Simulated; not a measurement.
Results of a calculation; reference values are marked as such.
The phosphorus ion P3+, configuration [Ne] 4f2 (not the ground configuration).

Level of theory: scalar-relativistic Kohn-Sham, BP86, spin-polarised, spherical densities, point nucleus; open shells are filled with parallel spins first (a radial shooting solver on a logarithmic mesh with Libxc functionals).

Energy parts (eV):
total: -9171.202
kinetic: 9203.441
electron-nucleus: -21229.641
Hartree: 3446.861
exchange-correlation: -591.863

Orbitals (lengths in bohr, moments of r in powers of bohr):
orbital  occ.  eigenvalue (eV)      <r^4>
1s up       1        -2148.253  0.0005387
1s down     1        -2148.253  0.0005387
2s up       1        -233.2990     0.1795
2s down     1        -233.2938     0.1798
2p up       3        -184.0465     0.1734
2p down     3        -184.0439     0.1739
4f up       2         -13.7967      389.2

The highest occupied level is 4f up at -13.797 eV. Summed over all electrons, <r^2> = 34.90 bohr^2, which gives a Langevin (diamagnetic) susceptibility term of -27.6 x 10^-6 cm^3/mol. Spin moment in Bohr magnetons: 2. The density falls to 0.001 e/bohr^3 at r = 5.05 bohr.

The calculation behind this took 0.11 s of wall time on one thread (processor not recorded).
